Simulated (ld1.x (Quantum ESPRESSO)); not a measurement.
**Building the PAW potential for Hf (PBEsol, scalar-relativistic).**

ld1.x (Quantum ESPRESSO) 7.5 input, shortened:

```
&input
   title='Hf', zed=72., rel=1, dft='PBESOL', iswitch=3,
   config='[Xe] 4f14 5d2 6s2 6p0'
 /
 &inputp
   pseudotype=3, lpaw=.true., tm=.true., lloc=-1, rcloc=1.85,
   nlcc=.true., new_core_ps=.true., rcore=1.95,
   which_augfun='PSQ', rmatch_augfun_nc=.true.
 /
6
5S  1  0   2.00   0.00  1.75  2.25  0.0
6S  2  0   2.00   0.00  1.75  2.25  0.0
5P  2  1   6.00   0.00  1.85  2.00  0.0
6P  3  1   0.00   0.00  1.85  2.00  0.0
5D  3  2   2.00   0.00  1.46  1.54  0.0
5D  3  2   0.00   2.00  1.46  1.54  0.0
 &test
   configts(1)='5s2 5p6 5d2 6s2 6p0'
 /
```

(1) Is the overlap operator S = 1 + Σ q|β⟩⟨β| positive definite (Bessel basis up to 400 Ry)?

Results:

(1) No: its lowest eigenvalue is -0.179, in the p channel, so the generalised eigenproblem breaks down once the basis is large enough.

Its largest configuration-test error is -13 meV (5s2 5p6 5d2 6s0 6p0). Test run stopped at test 3 of 7 (negative rho).

The ghost test of this file was not conclusive. Its overlap operator is not positive definite in a basis up to 400 Ry (lowest eigenvalue p -0.18), so the file is unfit for use: the generalised eigenproblem breaks down once the basis is large enough, and its test numbers describe a broken file.

Timing: the run behind this took 5.2 s of wall time on one thread (processor not recorded).
